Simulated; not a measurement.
Question: All-electron atom: Cm0.75+ in [Rn] 5f7 6d0.25 7s2 (fractional occupations, a model configuration). Calculated with a radial shooting solver on a logarithmic mesh with Libxc functionals: non-relativistic Kohn-Sham, LDA (Slater exchange, Perdew-Wang correlation), spin-unpolarised, spherical densities, point nucleus; relativity is left out, which matters for an element this heavy. Some entries of the table are withheld. Estimate them.

| orbital | occ. | eigenvalue (hartree) | r(max) (bohr) | <1/r> (bohr^-1) |
|---|---|---|---|---|
| 1s | 2 | -4031.109 | 0.01046 | 95.40 |
| 2s | 2 | -705.5806 | 0.05654 | 22.66 |
| 2p | 6 | -683.8296 | 0.04372 | 22.72 |
| 3s | 2 | -180.5201 | 0.1524 | 8.957 |
| 3p | 6 | -169.7444 | 0.1426 | 8.927 |
| 3d | 10 | -149.5463 | 0.1109 | 8.885 |
| 4s | 2 | -46.72649 | (1) | 4.089 |
| 4p | 6 | -41.67514 | 0.3268 | 4.017 |
| 4d | 10 | (2) | 0.3135 | (3) |
| 4f | 14 | -19.04149 | 0.2633 | 3.655 |
| 5s | 2 | -10.44474 | 0.6713 | 1.930 |
| 5p | 6 | -8.43074 | 0.6893 | 1.842 |
| 5d | 10 | -4.87639 | 0.7338 | 1.644 |
| 6s | 2 | -1.68135 | 1.433 | 0.8204 |
| 6p | 6 | -1.11549 | 1.566 | 0.7264 |
| 5f | 7 | -0.77470 | 0.8764 | 1.181 |
| 6d | 0.25 | -0.33422 | 2.081 | 0.4891 |
| 7s | 2 | -0.28762 | 3.604 | 0.3063 |

Answer: 
(1) 4s r(max) (bohr): 0.3307
(2) 4d eigenvalue (hartree): -32.21734
(3) 4d <1/r> (bohr^-1): 3.875

Timing: the calculation behind this took 0.15 s (wall time) on one thread (processor not recorded).
